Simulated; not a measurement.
Nudged elastic band run: HW2S4

The input (input.yaml):

```yaml
crystal:
  lattice:
    - [6.36, 0.0, 0.0]
    - [-3.18, 5.507922, 0.0]
    - [0.0, 0.0, 14.15]
  atoms:
    - { symbol: W, position: [0.01035236, 0.03382301, 0.17061164] }
    - { symbol: S, position: [0.3437181, 0.20032184, 0.28122032] }
    - { symbol: S, position: [0.34363561, 0.20050095, 0.05989882] }
    - { symbol: W, position: [0.01028436, 0.53376395, 0.17060401] }
    - { symbol: S, position: [0.34373556, 0.70068079, 0.28116022] }
    - { symbol: S, position: [0.34365735, 0.70043155, 0.0599372] }
    - { symbol: W, position: [0.51045439, 0.03392761, 0.17051159] }
    - { symbol: S, position: [0.84363626, 0.20044266, 0.28127949] }
    - { symbol: S, position: [0.84380307, 0.20052649, 0.05990124] }
    - { symbol: W, position: [0.51033495, 0.53375248, 0.1706093] }
    - { symbol: S, position: [0.84365769, 0.70048114, 0.28130971] }
    - { symbol: S, position: [0.84365843, 0.70047956, 0.05995678] }
    - { symbol: H, position: [0.26776517, 0.4567801, 0.47523098] }
    - { symbol: H, position: [0.24986612, 0.39525567, 0.52229169] }
basis:
  ecutwfc: 420.0
kpoints:
  mp_grid: { grid: [2, 2, 1] }
hamiltonian:
  xc: pbe
  dispersion: d3bj
scf:
  occupations: { method: gaussian, width: 0.02 }
  lower_state_search: "off"
neb:
  images: 7
  f_tol: 0.05
  initial_path: idpp
  max_iterations: 29
  optimiser: lbfgs
  spring: 10.0
  final_atoms:
    - { symbol: W, position: [-0.00461139, -0.00922278, 0.16012005] }
    - { symbol: S, position: [0.32858725, 0.15754839, 0.27083059] }
    - { symbol: S, position: [0.32878048, 0.15735911, 0.04949878] }
    - { symbol: W, position: [-0.00469931, 0.49072525, 0.16011787] }
    - { symbol: S, position: [0.32856987, 0.65713974, 0.27077044] }
    - { symbol: S, position: [0.32877457, 0.65754913, 0.04953504] }
    - { symbol: W, position: [0.49541489, -0.00917022, 0.16027099] }
    - { symbol: S, position: [0.82896114, 0.15754839, 0.27083059] }
    - { symbol: S, position: [0.82857863, 0.15735911, 0.04949878] }
    - { symbol: W, position: [0.49542456, 0.49072525, 0.16011787] }
    - { symbol: S, position: [0.82872454, 0.65744908, 0.27082215] }
    - { symbol: S, position: [0.82871984, 0.65743969, 0.04946846] }
    - { symbol: H, position: [0.4563456, 0.91269119, 0.46667117] }
    - { symbol: H, position: [0.51576242, 1.03152483, 0.49271933] }
  order_check: true
```

Launched with:

```bash
$ dft run input.yaml --threads 1 --pin off --max-ram 3072MiB --backend cpu --events-out ev --progress --plain --runs-dir out
```

Output, in part (warnings, iteration lines):

```
NEB end point (image 0): max|allowed force component| = 8.729e-3 eV/Å (the criterion of neb.relax_end_points is 1.000e-2)
NEB end point (image 8): max|allowed force component| = 3.336e-3 eV/Å (the criterion of neb.relax_end_points is 1.000e-2)
NEB iter   1: max|band force component| = 1.034e0 eV/Å  barrier→ = 0.0627 eV  barrier← = 0.0664 eV  Δτ_max = 0.0148 Å  (81 SCF iters)
NEB iter   2: max|band force component| = 7.236e-1 eV/Å  barrier→ = 0.0360 eV  barrier← = 0.0397 eV  Δτ_max = 0.0192 Å  (47 SCF iters)
NEB iter   3: max|band force component| = 3.750e-1 eV/Å  barrier→ = 0.0227 eV  barrier← = 0.0264 eV  CI = image 4  Δτ_max = 0.0054 Å  (45 SCF iters)
NEB iter   4: max|band force component| = 3.082e-1 eV/Å  barrier→ = 0.0193 eV  barrier← = 0.0230 eV  CI = image 4  Δτ_max = 0.0166 Å  (39 SCF iters)
NEB iter   5: max|band force component| = 1.010e-1 eV/Å  barrier→ = 0.0147 eV  barrier← = 0.0184 eV  CI = image 4  Δτ_max = 0.0080 Å  (42 SCF iters)
NEB iter   6: max|band force component| = 3.954e-2 eV/Å  barrier→ = 0.0138 eV  barrier← = 0.0175 eV  CI = image 4  Δτ_max = 0.1998 Å  (40 SCF iters)
NEB iter   7: max|band force component| = 5.019e-1 eV/Å  barrier→ = 0.0118 eV  barrier← = 0.0155 eV  CI = image 3  Δτ_max = 0.1968 Å  (9 SCF iters)
NEB iter   8: max|band force component| = 2.070e-1 eV/Å  barrier→ = 0.0091 eV  barrier← = 0.0128 eV  CI = image 4  Δτ_max = 0.1732 Å  (57 SCF iters)
NEB iter   9: max|band force component| = 5.812e-2 eV/Å  barrier→ = 0.0084 eV  barrier← = 0.0121 eV  CI = image 3  Δτ_max = 0.1993 Å  (50 SCF iters)
NEB iter  10: max|band force component| = 1.618e-2 eV/Å  barrier→ = 0.0070 eV  barrier← = 0.0107 eV  CI = image 3  Δτ_max = 0.1681 Å  (57 SCF iters)
NEB iter  11: max|band force component| = 5.477e-1 eV/Å  barrier→ = 0.0067 eV  barrier← = 0.0104 eV  CI = image 5  Δτ_max = 0.2000 Å  (8 SCF iters)
NEB iter  12: max|band force component| = 7.773e-1 eV/Å  barrier→ = 0.0051 eV  barrier← = 0.0088 eV  CI = image 4  Δτ_max = 0.2000 Å  (58 SCF iters)
NEB iter  13: max|band force component| = 1.049e0 eV/Å  barrier→ = 0.0041 eV  barrier← = 0.0078 eV  CI = image 5  Δτ_max = 0.2000 Å  (57 SCF iters)
NEB iter  14: max|band force component| = 1.888e-2 eV/Å  barrier→ = 0.0026 eV  barrier← = 0.0063 eV  CI = image 5  Δτ_max = 0.2000 Å  (54 SCF iters)
NEB iter  15: max|band force component| = 8.919e-1 eV/Å  barrier→ = 0.0025 eV  barrier← = 0.0062 eV  CI = image 4  Δτ_max = 0.2000 Å  (9 SCF iters)
NEB iter  16: max|band force component| = 5.396e-2 eV/Å  barrier→ = 0.0009 eV  barrier← = 0.0047 eV  CI = image 4  Δτ_max = 0.1937 Å  (57 SCF iters)
NEB iter  17: max|band force component| = 5.774e-1 eV/Å  barrier→ = 0.0008 eV  barrier← = 0.0046 eV  CI = image 6  Δτ_max = 0.0618 Å  (51 SCF iters)
NEB iter  18: max|band force component| = 9.730e-3 eV/Å  barrier→ = 0.0005 eV  barrier← = 0.0042 eV  CI = image 6  CI's point: of a kind that is not told: the force calls were inconclusive, a negative curvature could not be distinguished from the path's own, the only one lies far off the path, or fixed occupations may fill a level only in part  Δτ_max = 0.0000 Å  (468 SCF iters)
```

It converged. The band force fell under the threshold earlier too, but the program's further tests of the path sent the band on. The top lies less than 8 meV above the higher end, about what the thresholds resolve: that end is a shoulder or a very shallow well. By the program's own check the climbing image is of a kind that is not told: the force calls were inconclusive, a negative curvature could not be distinguished from the path's own, the only one lies far off the path, or fixed occupations may fill a level only in part (lowest curvatures found: -0.01 and 0.01 eV/Å²). Limits of this set-up: coarse k mesh, slab without dipole correction.

Final band:

| image | path coordinate (Å) | energy (eV) |
| --- | --- | --- |
| 0 | 0.00 | 0.000 |
| 1 | 0.81 | -0.001 |
| 2 | 1.62 | -0.004 |
| 3 | 2.43 | -0.001 |
| 4 | 3.24 | 0.000 |
| 5 | 4.04 | 0.000 |
| 6 | 4.85 | 0.000 |
| 7 | 5.58 | -0.002 |
| 8 | 6.31 | -0.004 |

The run took 15 min on 1 thread of Arm Neoverse V2, with other jobs on the host, peak memory 1.1 GiB.
